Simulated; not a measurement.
`C[Si]C(C)C` + H₂ → `CC[Si]C` + CH₄  (hydrogenolysis of a C–C bond)

Program: an electronic-structure code. Geometries: PBE0-D4/def2-TZVP. ΔE: electronic, gas phase. CCSD(T)/CBS adds triple-zeta CCSD(T) − MP2 to the extrapolated MP2 energy (def2 sets, frozen cores). This one scheme is used for every species. DFT in def2-TZVPP. Each species was taken in one conformer, which may not be the lowest.

```tsv
level	ΔE (kJ/mol)
B97M-V	-80.6
r2SCAN0-D4	-75.3
r2SCANh	-76.8
r2SCAN0	-78.0
RPA@PBE/def2-TZVPP	-69.2
HF/def2-SVP	-100.4
CCSD/def2-SVP	-77.4
CCSD/CBS(def2)	-76.0
```

**Question.** What does CCSD(T)/CBS give? (Estimate.)

**Answer.** Computed: -70.8 kJ/mol. The listed levels differ from it by -9.8, -4.5, -6.0, -7.2, 1.6, -29.6, -6.6, -5.2 kJ/mol.

**Question.** What do rigid-rotor, harmonic-oscillator terms from PBE0-D4/def2-TZVP frequencies (298.15 K, 1 bar) make of the CCSD(T)/CBS value? (Estimate.)

**Answer.** Computed: ΔZPE = +15.9 kJ/mol, ΔH = -57.2 kJ/mol, ΔS = 28 J/(mol·K), ΔG = -65.6 kJ/mol.

Largest T1 diagnostic among the species: 0.011.

The D4 term adds +13.0 kJ/mol with B3LYP and +7.1 kJ/mol with PBE0; it sums over pairs of atoms, weighted by their polarisabilities, and B3LYP, whose exchange is more repulsive, gets the larger term. Leaving LDA and LC-ωPBE aside and taking each functional with its dispersion term where it has one, the values, not all of them listed here, spread over 18.1 kJ/mol, from B97M-V to revPBE-D4. LDA lies +13.0 kJ/mol from PBE without D4.

CCSD(T)/CBS has its own doubt, a few kJ/mol and more with outer-core shells, so smaller differences from it don't rank the levels.

B3LYP here is the variant with VWN-RPA as its local correlation; programs differ in this.

Wall-clock times of runs on species here (2 to 15 atoms): revPBE-D4/def2-TZVPP single point (4 runs), 0.1 to 3 s each; CCSD(T)/def2-SVP single point (4 runs), 0.1 to 9 s each; B97M-V/def2-TZVPP single point (4 runs), 0.15 to 12 s each; PBE0-D4/def2-TZVP vibrational analysis (4 runs), 0.15 s to 4.3 min each. They ran on 2 to 4 threads of Arm Neoverse V1 (where recorded). Some hosts were shared, so the times are rough. The program was a development build.
